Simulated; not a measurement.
Values are calculated unless marked as measured or tabulated.
Th49+, 41 electrons, occupied as [Kr] 4d5. Level of theory: scalar-relativistic Kohn-Sham, SCAN, spin-polarised, spherical densities, finite nucleus; open shells are filled with parallel spins first (spin-orbit coupling, left out, can overturn this in heavy ions); meta-GGA in the generalised Kohn-Sham scheme; Fermi nuclear charge, rms radius 5.7848 fm (a radial shooting solver on a logarithmic mesh with Libxc functionals).

Unscreened Slater integrals over Kohn-Sham orbitals (eV). They are taken over the spin-up orbitals.

\begin{tabular}{lr}
integral & value \\ \hline
F0(4d,4d) & 76.384 \\
F2(4d,4d) & 38.882 \\
F4(4d,4d) & 26.533 \\
F0(4d,4p) & 76.066 \\
F2(4d,4p) & 38.879 \\
G1(4d,4p) & 48.167 \\
G3(4d,4p) & 30.951 \\
F0(4d,4s) & 77.748 \\
G2(4d,4s) & 38.758 \\
F0(4d,3d) & 97.631 \\
F2(4d,3d) & 29.326 \\
F4(4d,3d) & 14.827 \\
G0(4d,3d) & 9.2258 \\
G2(4d,3d) & 11.901 \\
G4(4d,3d) & 9.4231 \\
F0(4p,4p) & 75.987 \\
F2(4p,4p) & 39.482 \\
F0(4p,4s) & 77.608 \\
G1(4p,4s) & 52.074 \\
F0(4p,3d) & 96.199 \\
F2(4p,3d) & 27.876 \\
G1(4p,3d) & 8.9721 \\
G3(4p,3d) & 9.1201 \\
F0(4s,4s) & 79.421 \\
F0(4s,3d) & 99.278 \\
G2(4s,3d) & 9.6233 \\
F0(3d,3d) & 175.96 \\
F2(3d,3d) & 90.135 \\
F4(3d,3d) & 58.108 \\
\end{tabular}

Derived for the open shells (J is the average intra-shell exchange parameter used in DFT+U). 4d: Racah B = F2/49 - 5 F4/441 = 0.4927 eV, C = 35 F4/441 = 2.106 eV, C/B = 4.27, F4/F2 = 0.682, J = (F2 + F4)/14 = 4.672 eV.

Cost: the calculation behind this needed 0.19 s on one thread (processor not recorded).
